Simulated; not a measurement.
Results of a calculation; reference values are marked as such.
Question: Species: No CI. Configuration: [He] (the NIST ground configuration). Code: a radial shooting solver on a logarithmic mesh with Libxc functionals. Model: Dirac Kohn-Sham, LB94 model potential, spin-unpolarised, spherical densities, finite nucleus; Fermi nuclear charge, rms radius 5.9 fm (estimated from 0.836 A^(1/3) + 0.57 fm). Some entries of the table are withheld. Estimate them.

orbital  occ.  eigenvalue (Ry)  <r> (bohr)
1s1/2       2        -12252.15     0.01156
2s1/2       0        -3181.844     0.04582
2p1/2       0              (1)         (2)
2p3/2       0              (3)         (4)

Answer: 
(1) 2p1/2 eigenvalue (Ry): -3172.416
(2) 2p1/2 <r> (bohr): 0.03601
(3) 2p3/2 eigenvalue (Ry): -2633.214
(4) 2p3/2 <r> (bohr): 0.04677

Cost: the calculation behind this took 0.04 s of wall time on one thread (processor not recorded).
